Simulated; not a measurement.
AlBrH6Si2. Total charge 0; spin multiplicity 1. The bonds changed during the relaxation, so this is another structure than the one it started from.

Cartesian coordinates in Å:
```
Al 1.320 1.762 0.716
Si -0.359 0.029 0.723
Si -1.208 -1.116 -1.129
Br 1.869 -0.800 0.901
H 1.708 2.413 2.104
H 1.845 2.235 -0.699
H -0.992 -0.482 1.973
H -1.192 -2.586 -0.906
H -0.382 -0.782 -2.318
H -2.609 -0.673 -1.365
```

(1) List the harmonic frequencies (cm⁻¹, unscaled) at PBE0-D4/def2-TZVP. (Best estimate.)

(2) Is this a minimum?

(3) Give the ideal-gas thermochemistry at 298.15 K and 1 bar (rigid rotor, harmonic oscillator; point group C1, symmetry number 1).

(4) And at 400, 500, 600, 800 and 1000 K?

(5) Rotational constants (cm⁻¹)?

## Answers

(1) Computed: 79, 89, 102, 143, 295, 337, 362, 388, 469, 501, 513, 561, 637, 707, 739, 868, 930, 935, 1931, 1949, 2196, 2214, 2227, 2239.

(2) Yes, all 24 modes are real.

(3) Zero-point energy 128.1 kJ/mol; H(298) − E = 153.1 kJ/mol; entropy 388.3 J/(mol·K), of which translation 172.8, rotation 121.4, vibration 94.0; G(298) − E = 37.4 kJ/mol. Modes under 100 cm⁻¹ are hindered rotations or soft bends, so the harmonic entropy is rough.

(4) 
```tsv
T (K)	H − E (kJ/mol)	S (J/mol/K)	G − E (kJ/mol)
400	167.3	429.1	-4.3
500	182.9	463.7	-49.0
600	199.6	494.1	-96.9
800	235.7	546.0	-201.1
1000	274.6	589.3	-314.8
```

(5) 0.0851, 0.04303, 0.03213.

Wall-clock times of runs on this molecule (10 atoms): PBE0-D4/def2-TZVP relaxation, 23 s; PBE0-D4/def2-TZVP vibrational analysis, 2.4 min. They ran on 4 threads of Intel Xeon Platinum 8488C. The hosts were shared with other jobs. The program was a development build.
